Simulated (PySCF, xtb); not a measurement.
C₉H₈OS, SMILES c1(cc(C)cs1)-c1ccco1. The values are those of a single conformer.

Harmonic wavenumbers (cm⁻¹) from GFN2-xTB in xtb at its own minimum, in rising order: 47, 76, 97, 100, 225, 277, 286, 347, 406, 477, 541, 557, 583, 649, 693, 736, 760, 804, 809, 839, 843, 860, 869, 972, 999, 1015, 1032, 1047, 1117, 1128, 1133, 1167, 1217, 1260, 1368, 1390, 1405, 1439, 1477, 1479, 1501, 1555, 1587, 3008, 3020, 3051, 3137, 3161, 3169, 3184, 3194.

Question: What does PBE-D3(BJ)/def2-SVP (PySCF) give at its own minimum? (An estimate is asked for; the answer gives what the named calculation found.)

Answer: 39, 95, 104, 111, 224, 281, 294, 352, 415, 505, 539, 583, 594, 674, 694, 704, 706, 783, 812, 848, 855, 857, 875, 948, 963, 990, 1004, 1005, 1094, 1130, 1149, 1170, 1212, 1261, 1338, 1376, 1391, 1403, 1421, 1458, 1505, 1551, 1604, 2968, 3040, 3077, 3139, 3178, 3187, 3200, 3219. Paired by order, the mean absolute difference is 17 cm⁻¹ and the zero-point energies are 88.8 and 88.5 kcal/mol.
